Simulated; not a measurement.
CH6OSiSn, SMILES `[SnH3][CH]1O[SiH2]1`. Charge 0, multiplicity 1. Sn takes the def2 core potential.

```xyz
10

Sn    0.026   -1.614   -0.531
C    -0.294    0.116    0.689
O    -1.244    1.103    0.104
Si    0.266    1.779    0.266
H     0.527   -1.090   -2.077
H    -1.418   -2.516   -0.667
H     1.244   -2.581    0.179
H    -0.530   -0.094    1.733
H     0.404    2.845    1.281
H     1.019    2.052   -0.977
```

List the harmonic frequencies (cm⁻¹, unscaled) at PBE0-D4/def2-TZVP. (Estimate.)

The program gave: 84, 135, 179, 385, 440, 472, 620, 625, 666, 684, 718, 726, 769, 803, 943, 978, 1061, 1216, 1936, 1943, 1946, 2255, 2272, 3102.

Is this a minimum?

Yes, all 24 modes are real.

Give the ideal-gas thermochemistry at 298.15 K and 1 bar (rigid rotor, harmonic oscillator; point group C1, symmetry number 1).

Zero-point energy 149.3 kJ/mol; H(298) − E = 169.5 kJ/mol; entropy 348.6 J/(mol·K), of which translation 173.7, rotation 114.5, vibration 60.4; G(298) − E = 65.6 kJ/mol. Modes under 100 cm⁻¹ are hindered rotations or soft bends, so the harmonic entropy is rough.

And at 400, 500, 600, 800 and 1000 K?


```
T (K)  H − E (kJ/mol)  S (J/mol/K)  G − E (kJ/mol)
  400           181.8        383.8            28.2
  500           195.8        415.0           -11.7
  600           211.3        443.2           -54.7
  800           245.6        492.5          -148.4
 1000           283.2        534.3          -251.2
```

Wall-clock times of runs on this molecule (10 atoms): PBE0-D4/def2-TZVP relaxation, 34 s; PBE0-D4/def2-TZVP vibrational analysis, 2.2 min. They ran on 4 threads of Arm Neoverse V1. The hosts were shared, so the times are rough. The program was a development build.
